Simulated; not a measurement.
Calculated with an electronic-structure code (gas phase, PBE0-D4/def2-TZVP geometries, no zero-point term in ΔE). CBS: MP2 limit from def2 TZ/QZ plus the TZ coupled-cluster correction, frozen cores. Functionals use def2-TZVPP. For Se outer-core shells are correlated without core-valence functions, which leaves a few kJ/mol of doubt a bond. Scalar relativity is left out up to krypton. Each species was taken in one conformer, which may not be the lowest. Close contacts that the SMILES don't draw, and that count in the energies: Se···Al 2.66 Å in `[AlH2][O]C[SeH]`.

Reaction (ligand exchange at the Al–O bond): `[AlH2][O]C[SeH]` + `CCN` → `CC[NH][AlH2]` + `OC[SeH]`

Task: Is it downhill or uphill in electronic energy at CCSD(T)/CBS, and by how much? (Estimate.)

Result: Computed: Uphill: ΔE = +14.1 kcal/mol.

Task: What do these levels give: revPBE-D4, r2SCAN0-D4, PBE, r2SCANh, LC-ωPBE, RPA@PBE/def2-TZVPP, HF/def2-SVP, MP2/def2-SVP, MP2/def2-TZVPP, CCSD/def2-TZVPP, MP2/def2-QZVPP, HF/CBS(def2)? (Estimate.)

Result: Computed: revPBE-D4 14.7, r2SCAN0-D4 15.4, PBE 14.1, r2SCANh 15.5, LC-ωPBE 13.8, RPA@PBE/def2-TZVPP 13.8, HF/def2-SVP 11.6, MP2/def2-SVP 13.7, MP2/def2-TZVPP 14.0, CCSD/def2-TZVPP 13.2, MP2/def2-QZVPP 14.2, HF/CBS(def2) 11.8 kcal/mol.

Task: What do rigid-rotor, harmonic-oscillator terms from PBE0-D4/def2-TZVP frequencies (298.15 K, 1 bar) make of the CCSD(T)/CBS value? (Best estimate.)

Result: Computed: ΔZPE = -0.3 kcal/mol, ΔH = +14.1 kcal/mol, ΔS = 13 J/(mol·K), ΔG = +13.1 kcal/mol.

Largest T1 diagnostic among the species: 0.011.

In def2-TZVPP, CCSD(T) changes the Hartree–Fock value by +1.9 kcal/mol (the triples alone add +0.6 kcal/mol) and MP2 changes it by +2.1 kcal/mol. The D4 term adds +0.8 kcal/mol with B3LYP and +0.4 kcal/mol with PBE0; it sums over pairs of atoms, weighted by their polarisabilities, and B3LYP, whose exchange is more repulsive, gets the larger term.

B3LYP here is the variant with VWN-RPA as its local correlation; programs differ in this.

Wall times of runs on species here (7 to 12 atoms): revPBE-D4/def2-TZVPP single point (4 runs), 0.9 to 3.1 s each; PBE0-D4/def2-TZVPP single point (4 runs), 1.2 to 4.5 s each; CCSD(T)/def2-SVP single point (4 runs), 1.2 to 5.5 s each; r2SCAN0-D4/def2-TZVPP single point (4 runs), 1.7 to 7.5 s each; PBE0-D4/def2-TZVP relaxation (4 runs), 7.5 to 39 s each; PBE0-D4/def2-TZVP vibrational analysis (4 runs), 47 s to 3.7 min each. They ran on 2 to 4 threads of various Arm Neoverse and Intel Xeon processors (where recorded). Some hosts were shared, and the program was a development build.
